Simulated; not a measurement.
Reaction (substitution at a C–N bond): `NBNC=O` + `CBO` → `CBOC=O` + `NBN`

Isolated molecules relaxed with PBE0-D4/def2-TZVP; ΔE leaves out vibrations. CCSD(T)/CBS is the MP2 limit (def2-TZVPP, def2-QZVPP) plus CCSD(T) − MP2 in def2-TZVPP, frozen cores. Functionals use def2-TZVPP. Each species was taken in one conformer, which may not be the lowest.

`NBNC=O`:

Cartesian coordinates in Å:
```
N -0.062 -1.172 1.472
B 0.334 -0.095 0.676
N -0.279 0.116 -0.613
C 0.013 1.129 -1.494
O 0.824 1.998 -1.323
H -0.766 -1.847 1.223
H 0.350 -1.339 2.371
H 1.176 0.654 1.053
H -0.995 -0.513 -0.947
H -0.597 1.069 -2.417
```

`CBO`:

Cartesian coordinates in Å:
```
C 0.213 0.923 -0.340
B -0.147 -0.410 0.383
O -0.161 -1.569 -0.322
H 0.430 0.794 -1.402
H 1.077 1.393 0.142
H -0.606 1.643 -0.233
H -0.413 -0.444 1.560
H -0.393 -2.332 0.212
```

`CBOC=O`:

```xyz
10

C     1.288   -1.035   -0.405
B    -0.105   -0.413   -0.122
O    -0.182    0.950    0.094
C    -1.305    1.561    0.538
O    -2.149    1.053    1.204
H     1.499   -1.799    0.354
H     2.106   -0.314   -0.413
H     1.276   -1.576   -1.357
H    -1.120   -1.043   -0.115
H    -1.308    2.614    0.222
```

`NBN`:

```xyz
8

N     0.169    0.670    1.045
B     0.151   -0.427    0.161
N    -0.289   -0.329   -1.174
H    -0.125    1.600    0.803
H     0.485    0.583    1.992
H     0.527   -1.493    0.564
H    -0.295   -1.120   -1.789
H    -0.622    0.517   -1.602
```

Is it downhill or uphill in electronic energy at CCSD(T)/CBS, and by how much? (Best estimate.)

The program gave: Uphill: ΔE = +27.3 kJ/mol.

What do these levels give: CAM-B3LYP-D4, PBE-QIDH, PBE, BLYP, CCSD(T)/def2-TZVPP, MP2/CBS(def2)? (An estimate is asked.)

Computed: CAM-B3LYP-D4 26.8, PBE-QIDH 29.4, PBE 32.7, BLYP 29.7, CCSD(T)/def2-TZVPP 27.3, MP2/CBS(def2) 29.4 kJ/mol.

Largest T1 diagnostic among the species: 0.015.

From BLYP to BHLYP (50 % exact exchange), in def2-TZVPP and without D4, ΔE moves by −3.4 kJ/mol. Leaving LDA and LC-ωPBE aside and taking each functional with its dispersion term where it has one, the values, not all of them listed here, spread over 8.1 kJ/mol, from ωB97X-V to revPBE-D4.

Wall-clock times of runs on species here (8 to 10 atoms): revPBE-D4/def2-TZVPP single point (4 runs), 1.1 to 4.4 s each; PBE0-D4/def2-TZVPP single point (4 runs), 1.2 to 5.5 s each; B3LYP-D4/def2-TZVPP single point (4 runs), 1.6 to 9 s each; wB97X-V/def2-TZVPP single point (4 runs), 3.2 to 17 s each; PBE0-D4/def2-TZVP relaxation (4 runs), 9.5 to 46 s each; PBE0-D4/def2-TZVP vibrational analysis (4 runs), 39 s to 4.6 min each. They ran on 2 threads of Arm Neoverse N1 or Intel Xeon Platinum 8488C (where recorded). Some hosts were shared, and the program was a development build.
